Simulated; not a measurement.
Results of a calculation; reference values are marked as such.
Tb7+, configuration [Kr] 4d10 4f9 5s2 5p1 (not the ground configuration). Code: a radial shooting solver on a logarithmic mesh with Libxc functionals. Model: scalar-relativistic Kohn-Sham, PW91, spin-polarised, spherical densities, finite nucleus; open shells are filled with parallel spins first (spin-orbit coupling, left out, can overturn this in heavy ions); Fermi nuclear charge, rms radius 5.06 fm.

X-ray form factor f0, the Fourier transform of the density (f0(0) = 58):

sin(theta)/lambda (1/angstrom),f0 (electrons)
0.05,57.613
0.1,56.490
0.15,54.734
0.2,52.494
0.25,49.934
0.3,47.210
0.4,41.752
0.5,36.752
0.6,32.422
0.8,25.737
1,21.237
1.25,17.725
1.5,15.430
2,11.819

Timing: the calculation behind this took 0.24 s on one thread of Arm Neoverse V2. The host was shared with other jobs.
